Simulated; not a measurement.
Charge is removed step by step from the 6d5/2 level of neutral flerovium, starting from [Rn] 5f14 6d(3/2: 4, 5/2: 6) 7s2 7p2. Method: Dirac Kohn-Sham, PBE, spin-unpolarised, spherical densities, finite nucleus; open shells fill j = l - 1/2 first; Fermi nuclear charge, rms radius 6.1 fm (estimated from 0.836 A^(1/3) + 0.57 fm); computed with a radial shooting solver on a logarithmic mesh with Libxc functionals.

| removed (e) | E - E(0) (eV) | eigenvalue (eV) | E minus straight line (eV) |
|---|---|---|---|
| 0 | 0.000 | -12.787 | 0.000 |
| 0.1 | 1.329 | -13.805 | -0.480 |
| 0.2 | 2.762 | -14.841 | -0.858 |
| 0.3 | 4.298 | -15.893 | -1.132 |
| 0.4 | 5.941 | -16.960 | -1.299 |
| 0.5 | 7.691 | -18.042 | -1.359 |
| 0.6 | 9.549 | -19.137 | -1.310 |
| 0.7 | 11.518 | -20.245 | -1.151 |
| 0.8 | 13.599 | -21.366 | -0.880 |
| 0.9 | 15.792 | -22.498 | -0.497 |
| 1 | 18.099 | -23.642 | 0.000 |

Removing the whole electron costs 18.099 eV by Delta-SCF, against 12.787 eV from minus the eigenvalue at the starting occupation. Slater's transition state (half an electron removed) gives 18.042 eV. Integrating minus the eigenvalue over the occupation (Janak's theorem) gives 18.099 eV. The mean slope of the eigenvalue, de/dn, is 10.9 eV per electron.

Timing: 11 timed runs behind this took 0.21 to 0.23 s of wall time each (median 0.22 s), on one thread (processor not recorded).
